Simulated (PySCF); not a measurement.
Ga(H)2(F)(MeCN) (C2H5FGaN), SMILES CC#N.[F][GaH2] (of its parts, which are bonded in the computed structure), neutral, multiplicity 1.

Coordinates come from a ωB97X-D3(BJ)/def2-SVP optimisation. The structure was generated by enumeration; whether it is a known compound was not checked.

Two levels are set side by side: PBE/def2-TZVP (PySCF) and r2SCAN/def2-TZVP (PySCF). Same geometry, gas phase. Differences are taken from unrounded values.

```csv
quantity,r2SCAN,PBE,PBE minus r2SCAN
orbital gap (eV),4.99,4.41,-0.58
highest occupied level (eV),-6.52,-6.18,0.34
lowest empty level (eV),-1.53,-1.78,-0.25
dipole moment (D),8.13,7.93,-0.20
mean polarisability (bohr³),59.0,61.1,2.1
```

Rough cost on one machine, each run with all the roots and properties that it gave: r2SCAN against PBE about 4 times.
